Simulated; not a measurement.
Reactions of CH$_{5}$NOSi, SMILES `NC(=O)[SiH3]`.

Program: an electronic-structure code. Geometries: PBE0-D4/def2-TZVP. ΔE: electronic, gas phase. CCSD(T)/CBS adds triple-zeta CCSD(T) − MP2 to the extrapolated MP2 energy (def2 sets, frozen cores). This one scheme is used for every species. Elements past krypton have def2 core potentials. For Sc, Sn outer-core shells are correlated without core-valence functions, which leaves a few kJ/mol of doubt a bond. Scalar relativity is left out up to krypton. One conformer a species, not always the lowest.

(1) Order these by ΔE at CCSD(T)/CBS, lowest first. (An estimate is asked.)
A. `NC(=O)[SiH3]` → `OC1N[SiH2]1`
B. `NC(=O)[SiH3]` + H₂S → `NC(=O)S` + SiH₄
C. `NC(=O)[SiH3]` + `F[SiH2]F` → `O=C([SiH3])[SiH](F)F` + NH₃
D. `NC(=O)[SiH3]` + `[NH2][Sc]([OH])[O][SiH3]` → `[NH2][Sc]([O][SiH3])[O][SiH3]` + `NC=O`
E. `NC(=O)[SiH3]` → `CO[Si]N`
F. `NC(=O)[SiH3]` + `C=C[SiH2]O[SiH2]F` → `C=C[SiH2]O[SiH3]` + `NC(=O)[SiH2]F`
G. `NC(=O)[SiH3]` + `NC(O)SS` → `NC(O)S[SiH3]` + `NC(=O)S`
H. `NC(=O)[SiH3]` + `[OH][SnH2][OH]` → `[OH][SnH2][O][SiH3]` + `NC=O`

Largest T1 diagnostic: 0.016, for `NC(=O)[SiH3]`.

## Answers

(1) D (-130.5 kJ/mol), H (-122.1 kJ/mol), E (-114.1 kJ/mol), G (-70.6 kJ/mol), B (+8.9 kJ/mol), F (+19.5 kJ/mol), C (+61.6 kJ/mol), A (+119.0 kJ/mol).

Wall-clock times of runs on species here: PBE0-D4/def2-TZVP vibrational analysis (17 runs), 2.9 s to 6.7 min each. They ran on 2 to 4 threads of various AMD EPYC and Arm Neoverse processors (where recorded), plus one NVIDIA H100 GPU for 3 of the runs. Some shared hosts and GPUs; development build.
